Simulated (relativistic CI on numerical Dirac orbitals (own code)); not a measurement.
**Calculated levels, Ac XIV**

These numbers are calculated, not measured: Dirac-Coulomb-Breit CI, separate exchange-only KLI orbitals for each configuration, QED by a radiative potential, unscaled Slater integrals (own radial code, finite nucleus).

Configurations in the expansion (outside the closed core [Kr] 4d10 4f14): 5s2 5p6 5d8, 5s2 5p6 5d7 5f, 5s2 5p5 5d9, 5s2 5p6 5d7 6s, 5s2 5p6 5d7 6p, 5s2 5p6 5d7 5g, 5s 5p6 5d9, 5s2 5p6 5d6 6s 6p, 5s2 5p5 5d8 5f, 5s2 5p6 5d6 5f 6s, 5s2 5p6 5d7 6d, 5s2 5p6 5d7 7s, 5s2 5p5 5d8 5g, 5s2 5p5 5d8 6s, 5s2 5p6 5d7 7p, 5p6 5d10, 5s2 5p6 5d7 6f, 5s 5p6 5d8 5f, 5s2 5p6 5d7 7d, 5s2 5p6 5d6 5g 6p, 5s2 5p5 5d8 6p, 5s2 5p6 5d7 8s, 5s2 5p6 5d7 6g, 5s2 5p6 5d7 8p, 5p6 5d9 5f, 5s2 5p6 5d6 6s2, 5s2 5p6 5d5 5f 6s2, 5s2 5p6 5d5 6s2 6p, 5s2 5p6 5d5 5g 6s2. Double excitations out of closed p, d and f shells are left out; levels of such configurations are missing from the list, as are those of other unlisted configurations, and high levels can miss mixing partners. Some configurations lack a partner that the ground configuration has and come out too high, among them 5s2 5p5 5d8 5f, 5s2 5p5 5d8 5g, 5s2 5p5 5d8 6s, 5s2 5p5 5d8 6p.

The lowest level is 5s2 5p6 5d8 3F_4, with 90 % of that term; Hund's rules for 5s2 5p6 5d8 give 3F with J = 4, in agreement.

| No. | Configuration | Term | J | E (cm⁻¹) | % | Lifetime (s) | jj configuration (%) |
| --- | --- | --- | --- | --- | --- | --- | --- |
| 1 | 5s2 5p6 5d8 | 3F | 4 | 0 | 90 |  | 5d5/2^4 (97) |
| 2 | 5s2 5p6 5d8 | 1D | 2 | 14581 | 48 | 1.06e+02 | 5d5/2^4 (98) |
| 3 | 5s2 5p6 5d8 | 3P | 0 | 45207 | 66 | 5.64e-01 | 5d5/2^4 (92) |
| 4 | 5s2 5p6 5d8 | 3F | 3 | 51376 | 99 | 3.00e-04 | 5d3/2^3 5d5/2^5 (99) |
| 5 | 5s2 5p6 5d8 | 3P | 2 | 65499 | 50 | 5.29e-04 | 5d3/2^3 5d5/2^5 (96) |
| 6 | 5s2 5p6 5d8 | 3P | 1 | 72358 | 99 | 5.13e-04 | 5d3/2^3 5d5/2^5 (99) |
| 7 | 5s2 5p6 5d8 | 1G | 4 | 75929 | 90 | 7.78e-04 | 5d3/2^3 5d5/2^5 (97) |
| 8 | 5s2 5p6 5d8 | 3F | 2 | 114947 | 50 | 1.64e-04 | 5d3/2^2 5d5/2^6 (96) |
| 9 | 5s2 5p6 5d8 | 1S | 0 | 160394 | 66 | 7.95e-05 | 5d3/2^2 5d5/2^6 (92) |
| 10 | 5s2 5p6 5d7 6s | 5F | 5 | 514141 | 72 | 4.74e-06 | 5d5/2^3 6s (93) |
| 11 | 5s2 5p6 5d7 6s | 3F | 4 | 527721 | 40 | 6.08e-07 | 5d5/2^3 6s (93) |
| 12 | 5s2 5p6 5d7 6s | 3P | 2 | 538891 | 50 | 1.23e-06 | 5d5/2^3 6s (96) |
| 13 | 5s2 5p6 5d7 6s | 3D | 1 | 543515 | 31 | 7.75e-07 | 5d5/2^3 6s (94) |
| 14 | 5s2 5p6 5d7 6s | 3D | 3 | 545276 | 41 | 1.74e-06 | 5d5/2^3 6s (86) |
| 15 | 5s2 5p6 5d7 6s | 3D | 2 | 552771 | 22 | 7.75e-07 | 5d5/2^3 6s (83) |
| 16 | 5s2 5p6 5d7 6s | 5F | 4 | 566566 | 68 | 1.05e-06 | 5d3/2^3 5d5/2^4 6s (91) |
| 17 | 5s2 5p6 5d7 6s | 5F | 3 | 571907 | 50 | 1.37e-06 | 5d3/2^3 5d5/2^4 6s (92) |
| 18 | 5s2 5p6 5d7 6s | 3G | 5 | 581336 | 42 | 1.09e-06 | 5d3/2^3 5d5/2^4 6s (91) |
| 19 | 5s2 5p6 5d7 6s | 5F | 1 | 581961 | 33 | 2.26e-06 | 5d3/2^3 5d5/2^4 6s (94) |
| 20 | 5s2 5p6 5d7 6s | 5P | 3 | 585139 | 39 | 6.46e-07 | 5d3/2^3 5d5/2^4 6s (96) |
| 21 | 5s2 5p6 5d7 6s | 5P | 2 | 586411 | 24 | 5.90e-07 | 5d3/2^3 5d5/2^4 6s (91) |
| 22 | 5s2 5p6 5d7 6s | 3H | 4 | 588200 | 34 | 5.84e-07 | 5d3/2^3 5d5/2^4 6s (98) |
| 23 | 5s2 5p6 5d7 6s | 3P | 1 | 593411 | 36 | 5.11e-07 | 5d3/2^3 5d5/2^4 6s (92) |
| 24 | 5s2 5p6 5d7 6s | 3P | 2 | 595167 | 50 | 4.00e-07 | 5d3/2^3 5d5/2^4 6s (84) |
| 25 | 5s2 5p6 5d7 6s | 3H | 6 | 595234 | 100 | 9.05e-07 | 5d3/2^3 5d5/2^4 6s (100) |
| 26 | 5s2 5p6 5d7 6s | 3P | 0 | 598450 | 100 | 5.16e-07 | 5d3/2^3 5d5/2^4 6s (99) |
| 27 | 5s2 5p6 5d7 6s | 1H | 5 | 601866 | 53 | 6.17e-07 | 5d3/2^3 5d5/2^4 6s (98) |
| 28 | 5s2 5p6 5d7 6s | 3G | 3 | 605179 | 54 | 8.55e-07 | 5d3/2^3 5d5/2^4 6s (89) |
| 29 | 5s2 5p6 5d7 6s | 3F | 4 | 606034 | 42 | 6.35e-07 | 5d3/2^3 5d5/2^4 6s (94) |
| 30 | 5s2 5p6 5d7 6s | 3F | 2 | 615542 | 73 | 7.18e-07 | 5d3/2^3 5d5/2^4 6s (94) |
| 31 | 5s2 5p6 5d7 6s | 3F | 3 | 616863 | 35 | 5.60e-07 | 5d3/2^3 5d5/2^4 6s (89) |
| 32 | 5s2 5p6 5d7 6s | 5F | 2 | 632569 | 33 | 8.08e-07 | 5d3/2^2 5d5/2^5 6s (73) |
| 33 | 5s2 5p6 5d7 6s | 3D | 1 | 633748 | 44 | 7.94e-07 | 5d3/2^2 5d5/2^5 6s (47) |
| 34 | 5s2 5p6 5d7 6s | 3D | 3 | 633890 | 40 | 6.56e-07 | 5d3/2^2 5d5/2^5 6s (92) |
| 35 | 5s2 5p6 5d7 6s | 3F | 2 | 641694 | 44 | 4.36e-07 | 5d3/2^2 5d5/2^5 6s (96) |
| 36 | 5s2 5p6 5d7 6s | 3P | 1 | 642841 | 43 | 1.09e-06 | 5d3/2^2 5d5/2^5 6s (59) |
| 37 | 5s2 5p6 5d7 6s | 3D | 2 | 645820 | 44 | 4.85e-07 | 5d3/2^3 5d5/2^4 6s (80) |
| 38 | 5s2 5p6 5d7 6s | 3H | 4 | 648677 | 50 | 8.62e-07 | 5d3/2^2 5d5/2^5 6s (96) |
| 39 | 5s2 5p6 5d7 6s | 1H | 5 | 650146 | 39 | 5.51e-07 | 5d3/2^2 5d5/2^5 6s (96) |
| 40 | 5s2 5p6 5d7 6s | 1P | 1 | 652664 | 36 | 3.89e-07 | 5d3/2^2 5d5/2^5 6s (80) |
| 41 | 5s2 5p6 5d7 6s | 3P | 0 | 655143 | 100 | 3.24e-07 | 5d3/2^2 5d5/2^5 6s (99) |
| 42 | 5s2 5p6 5d7 6s | 3F | 4 | 656578 | 51 | 5.79e-07 | 5d3/2^2 5d5/2^5 6s (93) |
| 43 | 5s2 5p6 5d7 6s | 1F | 3 | 659444 | 42 | 4.58e-07 | 5d3/2^2 5d5/2^5 6s (86) |
| 44 | 5s2 5p6 5d7 6p | 5D° | 4 | 683708 | 35 | 2.06e-10 | 5d5/2^3 6p1/2 (94) |
| 45 | 5s2 5p6 5d7 6p | 3G° | 5 | 688409 | 38 | 2.23e-10 | 5d5/2^3 6p1/2 (94) |
| 46 | 5s2 5p6 5d7 6s | 3D | 3 | 692700 | 75 | 5.76e-07 | 5d3/2^2 5d5/2^5 6s (95) |
| 47 | 5s2 5p6 5d7 6s | 1D | 2 | 698427 | 45 | 3.80e-07 | 5d3/2^2 5d5/2^5 6s (90) |
| 48 | 5s2 5p6 5d7 6p | 3P° | 1 | 703717 | 30 | 1.73e-10 | 5d5/2^3 6p1/2 (95) |
| 49 | 5s2 5p6 5d7 6p | 3D° | 2 | 705244 | 28 | 2.07e-10 | 5d5/2^3 6p1/2 (93) |
| 50 | 5s2 5p6 5d7 6s | 3D | 1 | 708094 | 58 | 5.55e-07 | 5d3/2 5d5/2^6 6s (90) |
| 51 | 5s2 5p6 5d7 6p | 3D° | 2 | 711195 | 27 | 1.92e-10 | 5d5/2^3 6p1/2 (86) |
| 52 | 5s2 5p6 5d7 6s | 1D | 2 | 711580 | 37 | 4.21e-07 | 5d3/2 5d5/2^6 6s (88) |
| 53 | 5s2 5p6 5d7 6p | 3F° | 3 | 713903 | 23 | 2.34e-10 | 5d5/2^3 6p1/2 (85) |
| 54 | 5s2 5p6 5d7 6p | 5F° | 3 | 733784 | 37 | 8.01e-11 | 5d3/2^3 5d5/2^4 6p1/2 (94) |
| 55 | 5s2 5p6 5d7 6p | 5G° | 4 | 736136 | 39 | 1.50e-10 | 5d3/2^3 5d5/2^4 6p1/2 (93) |
| 56 | 5s2 5p5 5d9 | 3D° | 3 | 739231 | 35 | 6.98e-10 | 5p3/2^3 5d5/2^5 (40) |
| 57 | 5s2 5p5 5d9 | 1D° | 2 | 741011 | 34 | 8.68e-10 | 5p3/2^3 5d5/2^5 (60) |
| 58 | 5s2 5p5 5d9 | 3F° | 4 | 744266 | 52 | 3.17e-09 | 5p3/2^3 5d5/2^5 (52) |
| 59 | 5s2 5p6 5d7 6p | 5S° | 2 | 744538 | 15 | 2.26e-10 | 5d3/2^3 5d5/2^4 6p1/2 (72) |
| 60 | 5s2 5p6 5d7 5f | 5G° | 5 | 746142 | 36 | 2.81e-10 | 5d5/2^3 5f5/2 (59) |
| 61 | 5s2 5p6 5d7 6p | 3D° | 1 | 748140 | 38 | 1.05e-10 | 5d3/2^3 5d5/2^4 6p1/2 (91) |
| 62 | 5s2 5p5 5d9 | 3F° | 4 | 748495 | 20 | 7.11e-11 | 5d3/2^3 5d5/2^4 6p1/2 (34) |
| 63 | 5s2 5p6 5d7 6p | 3F° | 2 | 748630 | 28 | 1.16e-10 | 5d3/2^3 5d5/2^4 6p1/2 (90) |
| 64 | 5s2 5p6 5d7 5f | 5G° | 6 | 750082 | 63 | 2.34e-07 | 5d5/2^3 5f7/2 (58) |
| 65 | 5s2 5p6 5d7 6p | 3I° | 5 | 750896 | 22 | 2.86e-10 | 5d3/2^3 5d5/2^4 6p1/2 (73) |
| 66 | 5s2 5p6 5d7 6p | 5D° | 0 | 751077 | 49 | 2.25e-10 | 5d3/2^3 5d5/2^4 6p1/2 (90) |
| 67 | 5s2 5p6 5d7 6p | 3F° | 4 | 752981 | 14 | 4.84e-11 | 5d3/2^3 5d5/2^4 6p1/2 (57) |
| 68 | 5s2 5p6 5d7 6p | 3D° | 3 | 756135 | 21 | 3.00e-11 | 5d3/2^3 5d5/2^4 6p1/2 (66) |
| 69 | 5s2 5p6 5d7 6p | 3D° | 1 | 758849 | 20 | 3.31e-11 | 5d3/2^3 5d5/2^4 6p1/2 (74) |
| 70 | 5s2 5p6 5d7 5f | 5S° | 2 | 759174 | 24 | 6.55e-10 | 5d5/2^3 5f5/2 (66) |

Energies count from the lowest computed level; ° marks odd parity; lifetimes are radiative, by E1, M1, E2, M2, E3 decay to levels of this space only. Filled j subshells are mostly left out of the jj labels.

The mean weight of the leading LS term, summed over parents, in these 70 levels is 47 %, and that of the leading jj configuration (from the same eigenvectors) 85 %, so jj coupling describes them better and the LS labels are nominal.

At this charge transitions that keep the count of f electrons are usually good to a few per cent. Terms inside the open d or f shell come out 10 to 20 % too wide with unscaled integrals. Levels and lines within the n = 5 or 6 shells can be off by up to 10 % or somewhat more, and those that change n by about 2 %, since core polarisation is missing. Levels that differ in their count of f electrons can be misplaced by several ten thousand cm⁻¹, since the correlation energy of f electrons is missing or only estimated; rates across such gaps can be off by orders of magnitude.

LS names give the leading component of a level, which can be under half, so a name can repeat, a term be missing and a line seem to break the LS rules.

Run time: the calculation behind this took 8.1 s (wall time) on one thread of Intel Xeon 6975P-C (Granite Rapids). The host was shared, so the time is rough.
